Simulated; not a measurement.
Species: Ge XXXII. Configuration: 1s0.75 2p0.25 (fractional occupations, a model configuration).

Calculated with a radial shooting solver on a logarithmic mesh with Libxc functionals: Dirac Kohn-Sham, PBE, spin-unpolarised, spherical densities, point nucleus; open shells fill j = l - 1/2 first.

Energy parts (Ry):
| part | energy |
|---|---|
| total | -841.91242 |
| kinetic | 866.30767 |
| electron-nucleus | -1710.18425 |
| Hartree | 14.80966 |
| exchange-correlation | -12.84550 |

Orbitals (lengths in bohr, moments of r in powers of bohr):
| orbital | occ. | eigenvalue (Ry) | <r^2> |
|---|---|---|---|
| 1s1/2 | 0.75 | -1023.520 | 0.002844 |
| 2p1/2 | 0.25 | -250.9998 | 0.02881 |
| 2p3/2 | 0 | -247.5175 | 0.02980 |

The highest occupied level is 2p1/2 at -3415.0 eV. The density falls to 0.001 e/bohr^3 at r = 0.49 bohr.

Run time: the run behind this took 0.02 s of wall time on one thread (processor not recorded).
